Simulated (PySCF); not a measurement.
Delta-SCF ions had no search for a lower state. Excitations are Tamm–Dancoff values on a coarser integration grid. The basis has no diffuse functions, so Rydberg states are missing or too high.

Cartesian coordinates (Å):
SMILES: [N]([InH][N](C)C)(C)C
```xyz
20

C     -3.0617     0.1607    -0.6450
N     -1.7616    -0.0066    -0.0468
C     -1.8064    -0.7638     1.1763
In    -0.0970     0.7527    -0.9280
N      1.7331     0.2271    -0.2223
C      2.0074    -0.7942     0.7541
C      2.9250     0.9006    -0.6720
H     -3.0081     0.7672    -1.5623
H     -3.7718     0.6664     0.0416
H     -3.5272    -0.8086    -0.9204
H     -2.4999    -0.3080     1.9125
H     -2.1560    -1.8058     1.0195
H     -0.8199    -0.8166     1.6569
H     -0.2357     1.8245    -2.2528
H      1.0983    -1.3460     1.0297
H      2.7338    -1.5400     0.3708
H      2.4432    -0.3832     1.6888
H      2.6954     1.6566    -1.4388
H      3.4520     1.4219     0.1542
H      3.6573     0.1949    -1.1159
```
Charge 0, multiplicity 1.

Question: What dipole moment, vertical ionisation energy (Delta-SCF) and S1–T1 gap (TDA) does CAM-B3LYP-D3(BJ)/def2-TZVP // CAM-B3LYP-D3(BJ)/def2-SVP (PySCF) give?

Answer: 
* **dipole moment**: 0.06 D
* **vertical ionisation energy (Delta-SCF)**: 7.40 eV
* **S1–T1 gap (TDA)**: 0.74 eV
